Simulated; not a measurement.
Compare A (`NC#C[SiH2][SiH3]`) with its isomer B (`NC1=C[SiH]1[SiH3]`).

Program: an electronic-structure code. Geometries: PBE0-D4/def2-TZVP. ΔE: electronic, gas phase. CCSD(T)/CBS adds triple-zeta CCSD(T) − MP2 to the extrapolated MP2 energy (def2 sets, frozen cores). DFT in def2-TZVPP. B3LYP here is the variant with VWN-RPA as its local correlation; programs differ in this. Each species was taken in one conformer, which may not be the lowest.

Task: Which is lower in electronic energy at CCSD(T)/CBS, and by how much? (Estimate.)

Result: Computed: A, by 9.6 kJ/mol.

Task: Give E(B) − E(A) in kJ/mol with CCSD/def2-TZVPP, r2SCAN-D4, PBE-D4, B3LYP-D4, ωB97M-V, B3LYP, B2PLYP. (Best estimate.)

Result: Computed: CCSD/def2-TZVPP 15.8, r2SCAN-D4 -4.0, PBE-D4 -11.0, B3LYP-D4 12.2, ωB97M-V 2.2, B3LYP 15.9, B2PLYP 16.4. The order is the other way round with r2SCAN-D4, PBE-D4.

Largest T1 diagnostic: 0.014.

In def2-TZVPP, CCSD(T) changes the Hartree–Fock value by −26.8 kJ/mol (the triples alone add −3.7 kJ/mol) and MP2 changes it by −28.2 kJ/mol. The D4 term adds −3.8 kJ/mol with B3LYP and −1.9 kJ/mol with PBE0; it sums over pairs of atoms, weighted by their polarisabilities, and B3LYP, whose exchange is more repulsive, gets the larger term.

Wall times of runs on species here (12 atoms): PBE-D4/def2-TZVPP single point (2 runs), 2.7 to 2.9 s each; B3LYP-D4/def2-TZVPP single point (2 runs), 5.5 s each; wB97M-V/def2-TZVPP single point (2 runs), 12 to 13 s each; PBE0-D4/def2-TZVP vibrational analysis, 2.7 min. They ran on 4 threads of Arm Neoverse V1. The hosts were shared, and the program was a development build.
